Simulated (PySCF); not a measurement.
Atoms are numbered as in `[CH:1]#[C:2][C@@H:3]1[CH2:4][CH2:5][Si@H:6]1[CH:7]=[CH2:8]` (H(Xn): hydrogen on atom n). Ha(C4), Ha(C5) are cis to C2 on the ring; Ha(C8) is cis to Si6; Hb(C4), Hb(C5) are trans to C2 on the ring; Hb(C8) is trans to Si6.

Theory: geometry from GFN2-xTB, shieldings: GIAO PBE0/pcSseg-1, in PySCF 2.14.0 with density-fitted response routines (one computed conformer, no solvent model, no relativistic terms).

Shifts are taken against calculated references (same method and geometry level): TMS for $^{13}$C (σ = 186.93 ppm).

Problem. Do the $^{13}$C shifts follow the atomic charges (in e)? Tabulate both.

Solution. 
```json
{"atoms": "C8", "hybridisation": "sp2", "δ (ppm)": "144.5", "σ para (ppm)": "-209", "Hirshfeld": "-0.08", "IAO": "-0.27", "Mulliken": "-0.14", "ESP-fitted": "-0.24"}
{"atoms": "C7", "hybridisation": "sp2", "δ (ppm)": "144.0", "σ para (ppm)": "-219", "Hirshfeld": "-0.14", "IAO": "-0.42", "Mulliken": "-0.49", "ESP-fitted": "-0.41"}
{"atoms": "C2", "hybridisation": "sp", "δ (ppm)": "91.8", "σ para (ppm)": "-160", "Hirshfeld": "-0.05", "IAO": "-0.02", "Mulliken": "+0.33", "ESP-fitted": "-0.17"}
{"atoms": "C1", "hybridisation": "sp", "δ (ppm)": "75.5", "σ para (ppm)": "-147", "Hirshfeld": "-0.15", "IAO": "-0.29", "Mulliken": "-0.42", "ESP-fitted": "-0.42"}
{"atoms": "C4", "hybridisation": "sp3", "δ (ppm)": "29.6", "σ para (ppm)": "-93", "Hirshfeld": "-0.07", "IAO": "-0.24", "Mulliken": "-0.14", "ESP-fitted": "-0.09"}
{"atoms": "C3", "hybridisation": "sp3", "δ (ppm)": "20.9", "σ para (ppm)": "-88", "Hirshfeld": "-0.10", "IAO": "-0.40", "Mulliken": "-0.56", "ESP-fitted": "+0.13"}
{"atoms": "C5", "hybridisation": "sp3", "δ (ppm)": "12.5", "σ para (ppm)": "-80", "Hirshfeld": "-0.17", "IAO": "-0.55", "Mulliken": "-0.53", "ESP-fitted": "-0.35"}
```

Correlation coefficients of δ with charge over these carbons: Hirshfeld +0.16, IAO +0.30, Mulliken +0.28, ESP-fitted -0.47; with the paramagnetic shielding -1.00. With so few points, grouped by hybridisation, these coefficients are fragile. Charge is one influence among several: hybridisation and low-lying excitations act through the paramagnetic term.

Shifts are as computed. Against solution values, carbons near 30 ppm lie about +3 ppm off and those near 130 ppm about +5 ppm. Of 1211 compounds with measured shifts, 218 miss one by over three times the rms of a fit or turn the order of signals round; such compounds aren't used in these exercises.

Cost: the PBE0/pcSseg-1 NMR shielding run behind this (18 atoms in its input) needed 30 s of wall time on one thread of Arm Neoverse V1, with a peak memory of 0.91 GiB. The host was shared, so the time is rough.
